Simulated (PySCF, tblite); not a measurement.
C2H2F4NO4S2 (charge -1).
Bonds: O1–S2 (double), S2–O3 (double), S2–N4, N4–S5, S5–O6 (double), S5–O7 (double), S5–C8, C8–F9, C8–F10, S2–C11, C11–F12, C11–F13. Hydrogens: H14 on C8; H15 on C11.

Structure optimised with GFN2-xTB, isolated species.

(1) Give the optimised bond lengths and angles.

## Answers

(1) 
```csv
bond,length (Å),order
"O1=S2, S5=O6",1.434,double
"S2=O3, S5=O7",1.445,double
"S2–N4, N4–S5",1.581,single
C8–F9 and 3 like bonds,1.350,single
"S2–C11, S5–C8",1.875,single
"C8–H14, C11–H15",1.093,single
```

Bonds in one row agree within 0.01 Å and their mean is given. Orders are formal, as drawn. A selection of angles:
```csv
angle,degrees
O1–S2–O3,116.1
O1–S2–N4,111.1
O1–S2–C11,106.3
O3–S2–N4,113.0
O3–S2–C11,104.1
N4–S2–C11,105.2
S2–N4–S5,113.0
S5–C8–F9,109.6
S5–C8–H14,110.4
F9–C8–F10,106.5
F9–C8–H14,110.2
```

Dihedral angles: O1–S2–N4–S5 -172° (antiperiplanar); S2–N4–S5–O6 -172° (antiperiplanar); N4–S5–C8–F9 172° (antiperiplanar); O1–S2–C11–F12 -62° (synclinal). The mirror-image conformer, all signs reversed, is as good.

Of the pairs four or more bonds apart, O7···H15 is among the closest relative to their van der Waals radii: 2.13 Å, 78 % of the sum of Bondi's values. S2 (sulfonyl sulfur) is distorted tetrahedral (angles from 104.1° to 116.1°).

Point group: C2 (every atom within 0.08 Å of its image). Its GFN2-xTB frequencies are all real (lowest 32 cm⁻¹). 3 starts were optimised and ended at 0.00, 4.75 and 9.05 kcal/mol (GFN2-xTB); the lowest of these is shown.

The numbers are calculated, not measured.

Run time: one of the runs behind this, the PBE0/pcSseg-1 NMR shielding run (15 atoms in its input), took 2.7 min of wall time on one thread (processor not recorded).
